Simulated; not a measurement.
All-electron atom: Ga3+ in [Ar] 3d10. All-electron calculation, non-relativistic Kohn-Sham, PBE, spin-unpolarised, spherical densities, point nucleus. Program: a radial shooting solver on a logarithmic mesh with Libxc functionals.

Radial electron density D(r) = 4 pi r^2 rho(r):

r (bohr)  D(r) (e/bohr)
0.007075          8.276
0.008106          10.19
0.009213          12.29
0.01056           14.85
0.01209           17.73
0.01385           20.88
0.01575           24.02
0.01804           27.39
0.02067           30.64
0.02368           33.51
0.02691           35.66
0.03083           37.12
0.03533           37.57
0.04047           36.97
0.046             35.58
0.0527            33.59
0.06038           31.64
0.06862           30.44
0.07862           30.44
0.09007           32.07
0.1032            35.14
0.1173            38.70
0.1344            42.01
0.154             43.54
0.1764            42.34
0.2005            38.63
0.2297            32.85
0.2631            26.90
0.2991            22.82
0.3426            21.18
0.3925            22.22
0.4497            24.59
0.5111            26.36
0.5856            26.37
0.6709            23.99
0.7686            19.80
0.8736            15.15
1.001             10.46
1.147             6.654
1.314             3.924
1.493             2.236
1.711             1.145
1.96             0.5383
2.228            0.2405
2.552           0.08964
2.924           0.02824
3.35           0.007264
3.807          0.001630
4.362         0.0002557

D(r) has 3 maxima, at r = 0.0350, 0.156, 0.549 bohr, and minima at 0.0737, 0.345 bohr, inside which lie 2.10, 10.98 electrons.

Cost: the run behind this took 1.7 s of wall time on one thread (processor not recorded).
